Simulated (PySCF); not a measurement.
C₂H₅FO₂Si, SMILES O1COC1([SiH3])F.

Coordinates come from a PBE0-D3(BJ)/def2-SVP optimisation. This is a generated structure with no PubChem entry under its InChIKey; it may be hypothetical.

Method: M06-2X/def2-TZVP (PySCF).

Computed frontier levels, gap, dipole moment and polarisability:
```json
{
 "highest_occupied_level": "-9.40 eV",
 "lowest_empty_level": "1.08 eV",
 "orbital_gap": "10.48 eV",
 "dipole_moment": "0.391 e·Å",
 "quadrupole, principal values (traceless, Buckingham form, about the centre of nuclear charge)": "-6.73, -2.80, 9.53 D·Å",
 "mean_static_polarisability": "55.4 bohr³ (8.21 Å³)",
 "polarisability_principal_values": "47.7, 52.1, 66.4 bohr³"
}
```
